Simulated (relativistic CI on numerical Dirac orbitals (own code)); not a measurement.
## Md33+: computed level list

Method of calculation: Dirac-Coulomb-Breit CI, KLI orbitals optimised for each configuration, QED by a radiative potential, unscaled Slater integrals (own radial code, finite nucleus).

Configuration list (outside the closed core [Kr] 4d10): 4f14 5s2 5p6, 4f14 5s2 5p5 5d, 4f14 5s 5p6 5d, 4f14 5s2 5p5 5f, 4f14 5s2 5p5 5g, 4f14 5s 5p6 5f, 4f14 5s2 5p5 6s, 4f14 5s 5p6 5g, 4f14 5s2 5p5 6p, 4f13 5s2 5p6 5d, 4f14 5s 5p6 6s, 4f14 5s2 5p5 6d, 4f14 5s 5p6 6p, 4f14 5s2 5p5 6f, 4f14 5p6 5d 5f, 4f14 5s2 5p5 7s, 4f14 5p6 5d2, 4f14 5p5 5d3, 4f14 5p5 5d2 5f, 4f14 5p5 5d2 5g, 4f14 5p5 5d2 6s, 4f14 5p6 5f2, 4f14 5p5 5d 5f2, 4f14 5p5 5f3, 4f14 5p5 5f2 5g, 4f14 5p5 5f2 6s, 4f14 5p6 5g2, 4f14 5p5 5d 5g2, 4f14 5p5 5f 5g2, 4f14 5p5 5g3, 4f14 5p5 5g2 6s. Double excitations out of closed p, d and f shells are left out; levels of such configurations are missing from the list, as are those of other unlisted configurations, and high levels can miss mixing partners. These lack a partner that the ground configuration has and come out too high: 4f14 5s2 5p5 6p, 4f13 5s2 5p6 5d, 4f14 5s2 5p5 6d, 4f14 5s2 5p5 6f, 4f14 5s2 5p5 7s.

| No. | Configuration | Term | J | E (Ry) | % | Next component (%) |
| --- | --- | --- | --- | --- | --- | --- |
| 1 | 4f14 5s2 5p6 | 1S | 0 | 0.0000 | 100 |  |
| 2 | 4f14 5s2 5p5 5d | 3P° | 0 | 9.1967 | 100 |  |
| 3 | 4f14 5s2 5p5 5d | 3P° | 1 | 9.4807 | 70 | 29 3D° |
| 4 | 4f14 5s2 5p5 5d | 3F° | 3 | 9.6156 | 56 | 36 1F° |
| 5 | 4f14 5s2 5p5 5d | 3D° | 2 | 9.6887 | 54 | 19 3F° |
| 6 | 4f14 5s2 5p5 5d | 3F° | 4 | 11.0121 | 100 |  |
| 7 | 4f14 5s2 5p5 5d | 1D° | 2 | 11.1545 | 48 | 42 3P° |
| 8 | 4f14 5s2 5p5 5d | 3D° | 3 | 11.4450 | 69 | 29 1F° |
| 9 | 4f14 5s2 5p5 5d | 1P° | 1 | 12.4432 | 52 | 29 3D° |
| 10 | 4f14 5s2 5p5 5d | 3F° | 2 | 18.7705 | 73 | 21 1D° |
| 11 | 4f14 5s2 5p5 5d | 1P° | 1 | 19.7914 | 47 | 41 3D° |
| 12 | 4f14 5s2 5p5 5d | 3P° | 2 | 20.4244 | 45 | 38 3D° |
| 13 | 4f14 5s2 5p5 5d | 3F° | 3 | 20.5445 | 42 | 35 1F° |
| 14 | 4f14 5s2 5p5 5f | 3D | 1 | 23.0388 | 92 | 8 4f14 5s 5p6 5d 3D |
| 15 | 4f14 5s2 5p5 5f | 3D | 2 | 23.3518 | 69 | 25 3F |
| 16 | 4f14 5s2 5p5 5f | 3G | 4 | 23.5490 | 57 | 38 1G |
| 17 | 4f14 5s2 5p5 5f | 3F | 3 | 23.6798 | 58 | 19 3G |
| 18 | 4f14 5s2 5p5 5f | 3G | 5 | 23.8051 | 100 |  |
| 19 | 4f14 5s2 5p5 5f | 1F | 3 | 23.9159 | 54 | 34 3D |
| 20 | 4f14 5s2 5p5 5f | 3F | 4 | 24.1689 | 69 | 28 1G |
| 21 | 4f14 5s2 5p5 5f | 1D | 2 | 24.3725 | 62 | 30 3F |
| 22 | 4f14 5s 5p6 5d | 3D | 1 | 26.0908 | 92 | 8 4f14 5s2 5p5 5f 3D |
| 23 | 4f14 5s 5p6 5d | 3D | 2 | 26.1664 | 65 | 28 1D |
| 24 | 4f14 5s2 5p5 6s | 3P° | 2 | 26.6388 | 100 |  |
| 25 | 4f14 5s2 5p5 6s | 1P° | 1 | 26.7646 | 66 | 34 3P° |
| 26 | 4f14 5s 5p6 5d | 3D | 3 | 27.4849 | 96 | 2 4f14 5s2 5p5 5f 3F |
| 27 | 4f14 5s 5p6 5d | 1D | 2 | 27.8749 | 71 | 28 3D |
| 28 | 4f14 5s2 5p5 6p | 3P | 1 | 29.7444 | 49 | 33 3S |
| 29 | 4f14 5s2 5p5 6p | 3D | 2 | 29.8072 | 50 | 34 1D |
| 30 | 4f14 5s2 5p5 5f | 3G | 3 | 32.8111 | 72 | 19 1F |

Energies count from the lowest computed level; ° marks odd parity.

The mean weight of the leading LS term, summed over parents, in these 30 levels is 69 %, and that of the leading jj configuration (from the same eigenvectors) 96 %, so jj coupling describes them better and the LS labels are nominal.

At this charge energies of transitions that change n are usually good to better than 1 %, and those within a shell (Δn = 0) to a few per cent.

LS names give the leading component of a level, which can be under half, so a name can repeat, a term be missing and a line seem to break the LS rules.

Cost: the run behind this needed 13 s on one thread of Intel Xeon Platinum 8259CL (Skylake/Cascade Lake). The host was shared with other jobs, which can slow a run.
